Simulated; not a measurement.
Calculated with an electronic-structure code (gas phase, PBE0-D4/def2-TZVP geometries, no zero-point term in ΔE). CBS: MP2 limit from def2 TZ/QZ plus the TZ coupled-cluster correction, frozen cores. This one scheme is used for every species. DFT in def2-TZVPP. B3LYP here is the variant with VWN-RPA as its local correlation; programs differ in this. For Ge outer-core shells are correlated without core-valence functions, which leaves a few kJ/mol of doubt a bond. Scalar relativity is left out up to krypton. Each species was taken in one conformer, which may not be the lowest.

`O[SiH](O)[NH][GeH3]` + `BNC` → `B[N](C)[GeH3]` + `N[SiH](O)O`  (ligand exchange at a Ge–N bond)

`O[SiH](O)[NH][GeH3]`:

Cartesian coordinates in Å:
```
O 2.003 -0.008 0.356
Si 0.802 -0.895 -0.318
O 0.885 -0.503 -1.915
N -0.683 -0.508 0.413
Ge -1.308 1.186 0.790
H 2.703 0.270 -0.237
H 1.005 -2.353 -0.129
H 0.199 -0.850 -2.486
H -1.161 -1.260 0.886
H -2.826 1.213 0.534
H -1.039 1.562 2.259
H -0.581 2.148 -0.154
```

`BNC`:

Z-matrix (Å, degrees):
```
C
N 1 1.444
H 1 1.090 2 109.0
H 1 1.094 2 111.6 3 119.5
H 1 1.094 2 111.6 3 -119.5
B 2 1.383 1 126.9 3 0.1
H 2 1.008 1 113.9 3 -179.9
H 6 1.197 2 118.8 1 180.0
H 6 1.199 2 118.9 1 -0.0
```

`B[N](C)[GeH3]`:

Z-matrix (Å, degrees):
```
C
N 1 1.453
H 1 1.091 2 109.7
H 1 1.095 2 111.4 3 -119.9
H 1 1.095 2 111.4 3 119.9
Ge 2 1.861 1 115.4 3 179.9
B 2 1.389 1 122.7 3 -0.1
H 6 1.540 2 108.0 1 -58.7
H 6 1.540 2 108.0 1 58.9
H 6 1.529 2 108.2 1 -179.9
H 7 1.199 2 119.5 1 -180.0
H 7 1.201 2 119.2 1 0.0
```

`N[SiH](O)O`:

Z-matrix (Å, degrees):
```
Si
O 1 1.639
O 1 1.639 2 116.1
N 1 1.714 2 107.1 3 -119.6
H 1 1.475 2 104.4 3 114.2
H 2 0.959 1 117.1 3 74.9
H 3 0.959 1 117.0 2 -75.2
H 4 1.008 1 119.6 2 171.6
H 4 1.008 1 119.6 2 -46.2
```

Q: Is it downhill or uphill in electronic energy at CCSD(T)/CBS, and by how much? (Estimate.)

A: the program gave: Uphill: ΔE = +0.11 eV.

Q: What do these levels give: PBE-D4, PBE0-D4, ωB97M-V, r2SCAN, B3LYP, SCS-MP2/def2-TZVPP? (An estimate is asked.)

A: The calculation gave: PBE-D4 0.13, PBE0-D4 0.16, ωB97M-V 0.14, r2SCAN 0.15, B3LYP 0.16, SCS-MP2/def2-TZVPP 0.11 eV.

Largest T1 diagnostic among the species: 0.013.

In def2-TZVPP, CCSD(T) changes the Hartree–Fock value by −0.11 eV (the triples alone add −0.02 eV) and MP2 changes it by −0.13 eV.

Wall times of runs on species here (9 to 12 atoms): PBE-D4/def2-TZVPP single point (4 runs), 0.9 to 3.6 s each on 2 to 4 threads, plus one NVIDIA H100 GPU for one of the runs; CCSD(T)/def2-TZVPP single point (4 runs), 2 to 10 s each on 2 to 4 threads, plus one NVIDIA H100 GPU for 3 of the runs; wB97M-V/def2-TZVPP single point (4 runs), 3 to 16 s each on 2 to 4 threads, plus one NVIDIA H100 GPU for one of the runs; PBE0-D4/def2-TZVP vibrational analysis (3 runs), 28 s to 1.7 min each on 2 to 4 threads, plus one NVIDIA H100 GPU for one of the runs. They ran on AMD EPYC 7R13 or Arm Neoverse V2. The hosts and some GPUs were shared with other jobs. The program was a development build.
